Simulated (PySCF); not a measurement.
**Magnetic susceptibility: `InChI=1S/C7H10O/c1-4-6(3)7(8)5-2/h4H,1,3,5H2,2H3`**

Molfile (atoms numbered from 1):
```
C7H10O
     RDKit          3D

 18 17  0  0  0  0  0  0  0  0999 V2000
    2.0670   -0.4469   -1.7046 C   0  0  0  0  0  0  0  0  0  0  0  0
    2.1069    0.2962   -0.6052 C   0  0  0  0  0  0  0  0  0  0  0  0
    0.9439    0.7276    0.1595 C   0  0  0  0  0  0  0  0  0  0  0  0
    1.0708    1.4874    1.2487 C   0  0  0  0  0  0  0  0  0  0  0  0
   -0.4123    0.3223   -0.3339 C   0  0  0  0  0  0  0  0  0  0  0  0
   -0.8307    0.6331   -1.4206 O   0  0  0  0  0  0  0  0  0  0  0  0
   -1.1913   -0.5308    0.6454 C   0  0  0  0  0  0  0  0  0  0  0  0
   -2.5760   -0.8917    0.1271 C   0  0  0  0  0  0  0  0  0  0  0  0
    2.9671   -0.7278   -2.2240 H   0  0  0  0  0  0  0  0  0  0  0  0
    1.1402   -0.7841   -2.1361 H   0  0  0  0  0  0  0  0  0  0  0  0
    3.0584    0.6248   -0.2056 H   0  0  0  0  0  0  0  0  0  0  0  0
    2.0381    1.8135    1.5939 H   0  0  0  0  0  0  0  0  0  0  0  0
    0.2213    1.8409    1.8074 H   0  0  0  0  0  0  0  0  0  0  0  0
   -1.2576    0.0079    1.5930 H   0  0  0  0  0  0  0  0  0  0  0  0
   -0.5994   -1.4317    0.8324 H   0  0  0  0  0  0  0  0  0  0  0  0
   -3.1009   -1.5199    0.8425 H   0  0  0  0  0  0  0  0  0  0  0  0
   -3.1584    0.0100   -0.0450 H   0  0  0  0  0  0  0  0  0  0  0  0
   -2.4960   -1.4243   -0.8171 H   0  0  0  0  0  0  0  0  0  0  0  0
  1  2  2  0
  2  3  1  0
  3  4  2  0
  3  5  1  0
  5  6  2  0
  5  7  1  0
  7  8  1  0
  1  9  1  0
  1 10  1  0
  2 11  1  0
  4 12  1  0
  4 13  1  0
  7 14  1  0
  7 15  1  0
  8 16  1  0
  8 17  1  0
  8 18  1  0
M  END
```

Method: PySCF 2.14.0, GIAO BHandHLYP/pcSseg-1 magnetisability, rotational g tensor and spin-rotation constants, non-relativistic, gas phase. Geometry: GFN2-xTB.

(1) What are the magnetisability and the molar susceptibility?

(2) Split it along the inertial axes a, b, c into diamagnetic and paramagnetic parts about the centre of mass, with the quadrupole moment.

(3) And the rotational g tensor?

Answers

(1) Isotropic -1089 × 10⁻³⁰ J/T², or -65.6 × 10⁻⁶ cm³/mol; principal values -1297, -1065, -904 × 10⁻³⁰ J/T², anisotropy 342 × 10⁻³⁰ J/T² (root of half the summed squared differences of the principal values). The susceptibility is in cgs units.

(2) 
```
axis  χ (10⁻⁶ cm³/mol)  diamagnetic (10⁻⁶ cm³/mol)  paramagnetic (10⁻⁶ cm³/mol)  summed x² of all electrons (Å²)  quadrupole Θ (D Å)
   a             -60.0                      -491.1                        431.1                            192.8               +4.61
   b             -61.9                      -960.0                        898.2                             82.2               +3.08
   c             -74.8                     -1166.6                       1091.8                             33.5               -7.69
```
Anisotropies 2χaa − χbb − χcc = +16.6 and 2χbb − χaa − χcc = +11.1 × 10⁻⁶ cm³/mol. Θ is traceless in Buckingham's convention.

(3) 
```tsv
axis	rotational constant (GHz)	g	nuclear part	electronic part
a	3.1917	-0.0435	0.6029	-0.6464
b	1.4500	-0.0179	0.5939	-0.6118
c	1.1763	-0.0039	0.5995	-0.6033
```
Asymmetric top; isotopes 12C, 1H, 16O; no vibrational averaging.

The PySCF run behind this (18 atoms in its input) took 30 s of wall time on one thread of Arm Neoverse V1, with a peak memory of 0.83 GiB. The host was shared with other jobs, which can slow a run.
